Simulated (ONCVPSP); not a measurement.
## Ac: ONCV pseudisation with PBEsol, fully relativistic reference atom.

The input file (ONCVPSP 4.0.1):

```
# ATOM AND REFERENCE CONFIGURATION
# atsym  z   nc   nv     iexc    psfile
  Ac 89.00   14    3  -116133      upf
#
#   n    l    f
    1    0    2.00
    2    0    2.00
    2    1    6.00
    3    0    2.00
    3    1    6.00
    3    2   10.00
    4    0    2.00
    4    1    6.00
    4    2   10.00
    4    3   14.00
    5    0    2.00
    5    1    6.00
    5    2   10.00
    6    0    2.00
    6    1    6.00
    6    2    2.00
    7    0    1.00
#
# PSEUDOPOTENTIAL AND OPTIMIZATION
# lmax
    3
#
#   l,   rc,      ep,       ncon, nbas, qcut
    0    3.40    0.00    4    7    1.80
    1    3.15    0.00    4    8    5.40
    2    3.35    0.00    5    8    2.80
    3    3.60    0.04    5    8    2.70
#
# LOCAL POTENTIAL
# lloc, lpopt,  rc(5),   dvloc0
    4    2    2.35    0.00
#
# VANDERBILT-KLEINMAN-BYLANDER PROJECTORs
# l, nproj, debl
    0    2    0.80
    1    2    2.80
    2    2    2.50
    3    1    3.30
#
# MODEL CORE CHARGE
# icmod, fcfact, rcfact
    1    0.50    0.00
#
# LOG DERIVATIVE ANALYSIS
# epsh1, epsh2, depsh
   -2.00    5.00    0.02
#
# OUTPUT GRID
# rlmax, drl
    6.00    0.01
#
# TEST CONFIGURATIONS
# ncnf
    4
# nvcnf
#   n    l    f
    3
    6    1    6.00
    6    2    1.00
    7    0    2.00
#
    3
    6    1    6.00
    6    2    1.00
    7    0    1.00
#
    3
    6    1    6.00
    6    2    1.00
    7    0    0.00
#
    3
    6    1    6.00
    6    2    0.00
    7    0    2.00
#
```

Command:

```bash
oncvpspr.x < Ac.dat > Ac.out
```

Resulting log (shortened: citation, most of the input echo, consistency checks and plot data are left out):

```
ONCVPSP  (Optimized Norm-Conservinng Vanderbilt PSeudopotential)
relativistic version 4.0.1

#   n    l    f        energy (Ha)
    1    0    2.00    -3.9268663D+03
    2    0    2.00    -7.2411626D+02
    2    1    6.00    -5.7795376D+02    -6.9737958D+02
    3    0    2.00    -1.8049387D+02
    3    1    6.00    -1.4111373D+02    -1.6838249D+02
    3    2   10.00    -1.1612120D+02    -1.2174534D+02
    4    0    2.00    -4.4797603D+01
    4    1    6.00    -3.2417695D+01    -3.9406519D+01
    4    2   10.00    -2.2480579D+01    -2.3775557D+01
    4    3   14.00    -1.0825949D+01    -1.1152113D+01
    5    0    2.00    -9.5806444D+00
    5    1    6.00    -5.9811500D+00    -7.5524651D+00
    5    2   10.00    -2.8049989D+00    -3.0322060D+00
    6    0    2.00    -1.4551570D+00
    6    1    6.00    -6.4989855D-01    -8.9517605D-01
    6    2    2.00    -6.3447956D-02    -7.6240985D-02
    7    0    1.00    -1.3520352D-01

Reference configufation results
  iterations    25
  all-electron total energy (Ha)   -2.57795284D+04

Begin loop to  construct optimized pseudo wave functions
and semi-local pseudopoentials for all angular momenta

   Wellstate for l =  0  n =  8 kap= -1
     eigenvalue =   0.6648
     asymptotic potential =   1.1648
     half-point radius =  5.2993

Calculating optimized projector #   1

 for l=   0

    Fraction of norm inside rc  0.255218
    Optimizing pswf for qcut=   1.81 a_B^-1,  ecut=   1.63 Ha
    Residual kinetic energy error=  3.77D-04 Ha
 ERROR pspot:  first pseudo wave function has node,          program will stop
 ERROR pspot: try changing psp parameters for this l
```

The run stopped because the optimised pseudo-wave of the first projector has a node, so the radial equation cannot be inverted for a potential.

The run took about 0.91 s on one core of a shared server CPU.
